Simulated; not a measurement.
Values are calculated unless marked as measured or tabulated.
All-electron atom: Te III in [Kr] 4d10 5s2 5p2. Code: a radial shooting solver on a logarithmic mesh with Libxc functionals. Model: scalar-relativistic Kohn-Sham, exchange-only B88, spin-unpolarised, spherical densities, finite nucleus; Fermi nuclear charge, rms radius 4.7423 fm.

Normalised radial functions P(r) = r R(r), r in bohr:

```
   r/bohr * 4s (the largest magnitude, 1.34, reaches the edge; | marks zero)
 0.001704                             | *
 0.002625                             |  *
 0.004011                             |   *
 0.006178                             |    *
 0.009441                             |     *
  0.01443                             |     *
  0.02222                             |    *
  0.03395                             *
   0.0523                       *     |
  0.07992                   *         |
   0.1231                         *   |
   0.1881                             |          *
   0.2874                             |            *
   0.4428                   *         |
   0.6766  *                          |
    1.042            *                |
    1.592                         *   |
    2.453                             *
    3.748                             *
    5.727                             *
```

4s: eigenvalue -182.35 eV, 3 radial nodes at r = 0.0347, 0.138, 0.381 bohr, <r> = 0.764 bohr, 90 % of the charge inside 1.10 bohr.

Time and hardware: the calculation behind this took 0.1 s of wall time on one thread (processor not recorded).
